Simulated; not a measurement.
Reactions of CH7AlBN, SMILES `CN[BH][AlH2]`.

Program: an electronic-structure code. Geometries: PBE0-D4/def2-TZVP. ΔE: electronic, gas phase. CCSD(T)/CBS is the MP2 limit (def2-TZVPP, def2-QZVPP) plus CCSD(T) − MP2 in def2-TZVPP, frozen cores. This one scheme is used for every species. Functionals use def2-TZVPP. def2 core potentials past Kr. For Se, Te outer-core shells are correlated without core-valence functions, which leaves a few kJ/mol of doubt a bond. Scalar relativity is left out up to krypton. One conformer a species, not always the lowest. Close contacts that the SMILES don't draw, and that count in the energies: H···Al 1.95 Å in `CB[NH][AlH2]`.

```csv
reaction,CCSD(T)/CBS(def2) (kJ/mol)
`CN[BH][AlH2]` + `C[Se]B[SiH3]` → `C[Se][BH][AlH2]` + `CNB[SiH3]`,-9
`CN[BH][AlH2]` + `CCC[TeH]` → `CBNC` + `[AlH2][CH2]C[TeH]`,?
`CN[BH][AlH2]` + `C[SiH2]N` → `C[SiH2][NH][AlH2]` + `BNC`,-145
`CN[BH][AlH2]` + `C[Se]B(F)F` → `C[Se][BH][AlH2]` + `CNB(F)F`,-24
`CN[BH][AlH2]` + `CC#CCF` → `C[BH][AlH2]` + `CNC#CCF`,?
`CN[BH][AlH2]` + `OB[SiH3]` → `O[BH][AlH2]` + `CNB[SiH3]`,-1
`CN[BH][AlH2]` + `C=S` → `CNBC=S` + `[AlH3]`,-43
`CN[BH][AlH2]` + `NC#C[SiH3]` → `[AlH2][NH]C#C[SiH3]` + `BNC`,-145
`CN[BH][AlH2]` + `CBN` → `CB[NH][AlH2]` + `BNC`,?
`CN[BH][AlH2]` + `C[SiH](N)Cl` → `CNBCl` + `C[SiH](N)[AlH2]`,12
```

(1) Fill in the missing values. (Estimate.)

Largest T1 diagnostic: 0.016, for `C=S`.

Answers

(1) The program gave: `CN[BH][AlH2]` + `CCC[TeH]` → `CBNC` + `[AlH2][CH2]C[TeH]`: -64.0 kJ/mol; `CN[BH][AlH2]` + `CC#CCF` → `C[BH][AlH2]` + `CNC#CCF`: +177.8 kJ/mol; `CN[BH][AlH2]` + `CBN` → `CB[NH][AlH2]` + `BNC`: -112.3 kJ/mol.

Wall-clock times of runs on species here (4 to 12 atoms): PBE0-D4/def2-TZVPP single point (27 runs), 0.35 to 4.3 s each on 2 to 4 threads; PBE0-D4/def2-TZVP vibrational analysis (21 runs), 6 s to 4.5 min each on 2 to 4 threads, plus one NVIDIA H100 GPU for one of the runs. They ran on various AMD EPYC, Arm Neoverse and Intel Xeon processors (where recorded). Some hosts and some GPUs were shared, so the times are rough. The program was a development build.
